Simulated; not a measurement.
Species: the thulium ion Tm8+. Configuration: [Kr] 4d10 4f11 5s2 5p1.75 6p0.25 (fractional occupations, a model configuration).

Method: Dirac Kohn-Sham, LDA (Slater exchange, VWN5 correlation), spin-unpolarised, spherical densities, finite nucleus; open shells fill j = l - 1/2 first; Fermi nuclear charge, rms radius 5.2256 fm; computed with a radial shooting solver on a logarithmic mesh with Libxc functionals.

Energy parts (hartree):
total: -13553.1621
kinetic: 15002.5544
electron-nucleus: -33304.2009
Hartree: 5022.0790
exchange-correlation: -273.5945

Orbitals (lengths in bohr, moments of r in powers of bohr; r(max) is where P^2 peaks):
orbital  occ.  eigenvalue (hartree)   <1/r>   r(max)  small-component weight
1s1/2       2             -2178.710   79.00  0.01262                6.68e-02
2s1/2       2             -371.5274   19.04  0.07213                1.49e-02
2p1/2       2             -354.5421   19.02  0.05403                1.50e-02
2p3/2       4             -318.5593   16.42  0.06036                1.38e-02
3s1/2       2             -87.28255   6.971   0.2037                4.83e-03
3p1/2       2             -79.77662   6.892   0.1912                4.78e-03
3p3/2       4             -72.18054   6.224   0.2044                4.42e-03
3d3/2       4             -59.30486   6.113   0.1610                4.31e-03
3d5/2       6             -57.64292   5.951   0.1647                4.20e-03
4s1/2       2             -21.07796   2.927   0.4646                1.57e-03
4p1/2       2             -18.05418   2.820   0.4660                1.49e-03
4p3/2       4             -16.32202   2.588   0.4942                1.35e-03
4d3/2       4             -11.32392   2.373   0.4951                1.17e-03
4d5/2       6             -11.00601   2.317   0.5041                1.14e-03
5s1/2       2              -6.31062   1.197    1.047                3.93e-04
5p1/2    1.75              -5.36082   1.104    1.112                3.43e-04
5p3/2       0              -5.04778   1.035    1.177                3.15e-04
4f5/2       6              -4.87847   1.865   0.4834                7.74e-04
4f7/2       5              -4.82628   1.844   0.4882                7.61e-04
6p1/2    0.25              -2.60169  0.5669    2.321                1.30e-04
6p3/2       0              -2.50075  0.5427    2.423                1.24e-04

The highest occupied level is 6p1/2 at -70.796 eV. The configuration is held as typed, so some empty levels lie below it. The electron density at the nucleus is 9.461e+05 e/bohr^3. Summed over all electrons, <r^2> = 20.59 bohr^2, which gives a Langevin (diamagnetic) susceptibility term of -16.3 x 10^-6 cm^3/mol.

The run behind this needed 0.21 s (wall time) on one thread (processor not recorded).
